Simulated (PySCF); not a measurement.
(H2In-mu-SeMe)2, C2H10In2Se2.
Bonds: In1–Se4, In1–Se9, Se4–C5, Se4–In6, In6–Se9, Se9–C10. Hydrogens: H2, H3 on In1; H11, H12, H13 on C5; H7, H8 on In6; H14, H15, H16 on C10.

The closed-shell ground state was solved at several levels (PySCF, density fitting, gas phase). One conformer (not necessarily the lowest) at the PBE0-D3(BJ)/def2-SVP geometry, without solvent, vibrations or thermal averaging. Atoms past krypton carry effective core potentials; spin–orbit coupling is left out.

```tsv
level	basis functions	total energy (Eh)	HOMO (eV)	LUMO (eV)	gap (eV)	dipole (D)
PBE0/def2-SVPD	266	-5264.3518	-7.03	-0.82	6.21	2.45
wB97X-D/pcSseg-1 (def2-TZVP on In)	266	-5265.3866	-8.77	0.72	9.49	2.53
```

Question: What might PBE0/pcSseg-1 (def2-TZVP on In) (266 basis functions) give for the same quantities?

Answer: Total energy -5264.4829 Eh, HOMO -7.05 eV, LUMO -0.78 eV, gap 6.27 eV, dipole 2.54 D.

Question: Over all these levels, which gives the widest orbital gap and which the narrowest?

Answer: wB97X-D/pcSseg-1 (def2-TZVP on In) (range-separated hybrid) has the widest, 9.49 eV, and PBE0/def2-SVPD (global hybrid, 25 % exact exchange) the narrowest, 6.21 eV. Functional and basis both differ between the two, so the spread mixes both effects.

Question: How far do the dipole and the HOMO energy spread over the levels?

Answer: The dipole runs from 2.45 to 2.54 D (mean 2.51 D) and the HOMO from -8.77 to -7.03 eV.

The pairwise dispersion term of wB97X-D wasn't added to the energies; at a given geometry it leaves orbitals and properties as they are.

Wall times with 16 atoms in the input: PBE0/pcSseg-1 In:def2-TZVP NMR shielding, 91 s; wB97X-D/pcSseg-1 In:def2-TZVP NMR shielding, 1.8 min; TDDFT PBE0/def2-SVPD, 6.5 min. They ran on one thread of Intel Xeon Platinum 8375C. The times give a sense of scale, and aren't a controlled comparison. The hosts were shared with other jobs, which can slow a run.
